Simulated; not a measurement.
Q: Species: Np29+. Configuration: [Kr] 4d10 4f14 5s2 5p2. Method: Dirac Kohn-Sham, LDA (Slater exchange, Perdew-Wang correlation), spin-unpolarised, spherical densities, finite nucleus; open shells are shared between the two j in proportion to 2j + 1; Fermi nuclear charge, rms radius 5.7436 fm; computed with a radial shooting solver on a logarithmic mesh with Libxc functionals. Some entries of the table are withheld. Estimate them.

orbital,occ.,eigenvalue (eV),r(max) (bohr),<r> (bohr)
1s1/2,2,(1),0.007979,0.01345
2s1/2,2,-23071.58,(2),0.05563
2p1/2,2,-22317.51,(3),0.04494
2p3/2,4,-18280.31,(4),0.05529
3s1/2,2,-6434.145,0.1349,0.1448
3p1/2,2,-6085.140,(5),0.1358
3p3/2,4,-5149.722,(6),0.1543
3d3/2,4,-4588.828,0.1094,0.1329
3d5/2,6,-4399.506,0.1142,0.1384
4s1/2,2,-2216.145,0.2990,0.3125
4p1/2,2,(7),0.2944,0.3100
4p3/2,4,(8),0.3287,0.3455
4d3/2,4,-1550.409,0.3155,0.3400
4d5/2,6,-1503.803,0.3252,0.3503
4f5/2,6,-1166.963,0.2736,0.3334
4f7/2,8,-1154.330,0.2777,0.3382
5s1/2,2,-1028.618,0.5972,0.6063
5p1/2,0.666667,-960.6767,0.6077,0.6187
5p3/2,1.33333,-883.1870,0.6646,0.6713

A: 
(1) 1s1/2 eigenvalue (eV): -119476.1
(2) 2s1/2 r(max) (bohr): 0.04780
(3) 2p1/2 r(max) (bohr): 0.03397
(4) 2p3/2 r(max) (bohr): 0.04303
(5) 3p1/2 r(max) (bohr): 0.1246
(6) 3p3/2 r(max) (bohr): 0.1426
(7) 4p1/2 eigenvalue (eV): -2056.842
(8) 4p3/2 eigenvalue (eV): -1806.647

The run behind this took 0.14 s of wall time on one thread (processor not recorded).
